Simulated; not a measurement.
Start from `CC([SiH3])CCl` and change one atom or group to get `C[CH]([SiH3])[SnH3]`.

PBE0-D4/def2-TZVP geometries, multiplicity 1. Each molecule was computed in one conformer, which needn't be the lowest.

Elements past krypton have def2 core potentials.

```json
{"property": "HOMO energy (ωB97M-V/def2-TZVPP) / eV", "`CC([SiH3])CCl`": "-10.51"}
{"property": "HOMO energy (B3LYP/def2-TZVPP) / eV", "`CC([SiH3])CCl`": "-8.01"}
{"property": "LUMO energy (PBE/def2-TZVPP) / eV", "`CC([SiH3])CCl`": "-0.64"}
{"property": "HOMO energy (PBE0/def2-TZVPP) / eV", "`CC([SiH3])CCl`": "-8.26"}
{"property": "HOMO–LUMO gap (B3LYP/def2-TZVPP) / eV", "`CC([SiH3])CCl`": "8.08"}
{"property": "HOMO–LUMO gap (PBE0/def2-TZVPP) / eV", "`CC([SiH3])CCl`": "8.57"}
```

Give the same properties after the change, and the shifts. (Best estimate.)

Computed: 
| property | `C[CH]([SiH3])[SnH3]` | shift |
| --- | --- | --- |
| HOMO energy (ωB97M-V/def2-TZVPP) / eV | -9.87 | 0.64 |
| HOMO energy (B3LYP/def2-TZVPP) / eV | -7.57 | 0.44 |
| LUMO energy (PBE/def2-TZVPP) / eV | -0.74 | -0.10 |
| HOMO energy (PBE0/def2-TZVPP) / eV | -7.76 | 0.50 |
| HOMO–LUMO gap (B3LYP/def2-TZVPP) / eV | 7.37 | -0.71 |
| HOMO–LUMO gap (PBE0/def2-TZVPP) / eV | 7.79 | -0.78 |

With PBE0 the HOMO rises by 0.50 eV and the LUMO falls by 0.28 eV, so the gap narrows by about 0.78 eV. PBE moves the HOMO by 0.25 eV and ωB97M-V by 0.64 eV.

B3LYP here is the variant with VWN-RPA as its local correlation; programs differ in this.

Positive LUMOs are unbound, so they and the gaps depend on the basis.

Wall-clock times of runs on species here (14 atoms): PBE0-D4/def2-TZVPP single point (2 runs), 3 to 3.8 s each on 2 to 4 threads, plus one NVIDIA H100 GPU for one of the runs; PBE0-D4/def2-TZVP relaxation (2 runs), 22 to 27 s each on 2 to 4 threads, plus one NVIDIA H100 GPU for one of the runs. They ran on AMD EPYC 7R13 or Arm Neoverse V2. The hosts and some GPUs were shared, and the program was a development build.
